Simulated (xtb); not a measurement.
C3H12GaN, charge +1, doublet, at a GFN2-xTB geometry (such geometries of metal compounds can be far from the true shape) (a state made from the parent by changing its charge; the spin is typed, not shown lowest). Base run: GFN2-xTB run with xtb 6.7.1.

Geometry (Å):
```xyz
17

Ga    -0.1276     0.0679     0.1056
C      0.0985     2.1174    -0.1577
H      1.1066     2.4020     0.1455
H     -0.6350     2.6285     0.4660
H     -0.0742     2.3584    -1.2072
C      0.4706    -0.7289     1.9369
H      1.4511    -0.3241     2.1885
H      0.5052    -1.8151     1.8500
H     -0.2601    -0.4363     2.6907
C     -1.8066    -0.8259    -0.7472
H     -2.6837    -0.5142    -0.1804
H     -1.6908    -1.9086    -0.6930
H     -1.8909    -0.4920    -1.7815
N      1.4717    -0.6982    -1.2247
H      1.5110    -1.7195    -1.2364
H      2.3981    -0.3733    -0.9403
H      1.3424    -0.3996    -2.1936
```
Charge +1, spin multiplicity 2.
All else is at xtb's defaults.
Base energy -16.16285 Eh.

The base run was repeated with changes; each row names its change, and settings that it needs were set with it.

```tsv
change	ΔE vs base (kJ/mol)	SCF cycles
base	0.00	17
gbsa = water	-214.9	17
acc = 30	0.01	14
file = coord	0.00	17
acc = 0.0001	0.00	25
```

ALPB and GBSA are two models with their own fitted parameters for each solvent, which aren't always the measured dielectric constant.
